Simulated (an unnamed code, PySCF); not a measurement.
C2H9GaS, singlet, geometry from GFN2-xTB (such geometries of metal compounds can be far from the true shape), with bond 12-11 at 1.8 times its length. Base run: PySCF with CASSCF(2,3)/STO-3G.

Input for PySCF:
```python
from pyscf import gto, scf, mcscf
import numpy

mol = gto.Mole()
mol.atom = '''
    Ga    0.612736    0.201795   -0.167995
    H     1.519785   -0.996075   -0.653804
    C     0.936621    0.970869    1.671440
    H     1.808870    1.631380    1.691229
    H     1.109152    0.192065    2.420964
    H     0.079739    1.567579    2.004619
    C    -0.378891    1.216187   -1.626768
    H     0.285497    1.953397   -2.086916
    H    -1.229935    1.780514   -1.225776
    H    -0.752896    0.586776   -2.442592
    S    -1.350744   -1.475115    0.377745
    H    -3.029781    0.138597   -0.187458
    H    -1.265978   -1.913169   -0.875584
'''
mol.basis = 'sto-3g'
mol.charge = 0
mol.spin = 0
mol.verbose = 4
mol.build()

mf = scf.RHF(mol)
mf.kernel()
mc = mcscf.CASSCF(mf, 3, 2)
mc.fix_spin_(ss=0.0)
mc.kernel()
occ = numpy.linalg.eigvalsh(mc.fcisolver.make_rdm1(mc.ci, mc.ncas, mc.nelecas))[::-1]
ss = mc.fcisolver.spin_square(mc.ci, mc.ncas, mc.nelecas)[0]
print('natural occupations', occ.round(4), ' <S^2>', round(ss, 4))
```

Programs used: unnamed code, PySCF; a row that names a program was run with it.

The base run was repeated with changes; each row names its change, and settings that it needs were set with it.

```tsv
change	ΔE vs base (kcal/mol)	natural occupations	<S^2> of the state	outcome
base	0.000	1.01 0.99 0.00	0.00	converged
orbitals = fixed (CASCI)	[?]	[?]	0.00	converged
code = unnamed; correction = SC-NEVPT2, all electrons	[?]	-	-	converged
active space = 10 electrons, 8 orbitals	-	-	-	not converged
start = MP2 natural orbitals	73.0	1.51 0.49 0.00	0.00	converged
state_average = 2 states	39.59	-	-	converged
active space = 8 electrons, 7 orbitals	-	-	-	not converged
fix_spin_ = off	0.000	1.01 0.99 0.00	0.00	converged
solver = newton	0.000	1.01 0.99 0.00	0.00	converged
active space = 2 electrons, 2 orbitals	0.000	1.01 0.99	0.00	converged
conv_tol = 1e-5	0.000	1.01 0.99 0.00	0.00	converged
```

**Question.** What belongs in the gaps?

**Answer.** 
- orbitals = fixed (CASCI), ΔE vs base (kcal/mol): 148.7
- orbitals = fixed (CASCI), natural occupations: 2.00 0.00 0.00
- code = unnamed; correction = SC-NEVPT2, all electrons, ΔE vs base (kcal/mol): -37.13 (unnamed code's total minus the PySCF base; the unnamed code ran its own CASSCF, which may have ended on another solution, so this should not be read as the NEVPT2 correction to the base state)

Active orbitals are taken around the Fermi level unless the row says otherwise; CASSCF can end in different local minima, and two programs can end on different orbitals. State-averaged rows give the lowest state.

The unnamed code warned in this series: the state or the total is in doubt.
